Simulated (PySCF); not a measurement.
Cartesian coordinates (Å):
```xyz
10

C     -0.9395     0.2617    -0.3375
C      0.2477    -0.0607     0.5728
Si     0.9176    -1.8419     0.6674
Si     1.7767     1.0779     0.5825
H     -1.2899     1.2887    -0.2078
H     -0.6486     0.1435    -1.3811
H     -1.7891    -0.4013    -0.1561
H      0.0107     0.0492     1.6545
H      0.2885    -2.2751    -0.6554
H      1.4259     1.7580    -0.7392
```
Charge 0, multiplicity 1.

Problem. Estimate the total energy, dipole moment and LUMO that B3LYP-D3(BJ)/def2-TZVP run with PySCF 2.14.0 returns for this input.

Solution. 
The total energy is -658.7854 Ha. The dipole moment is 0.296 e·Å and the LUMO is -3.28 eV.
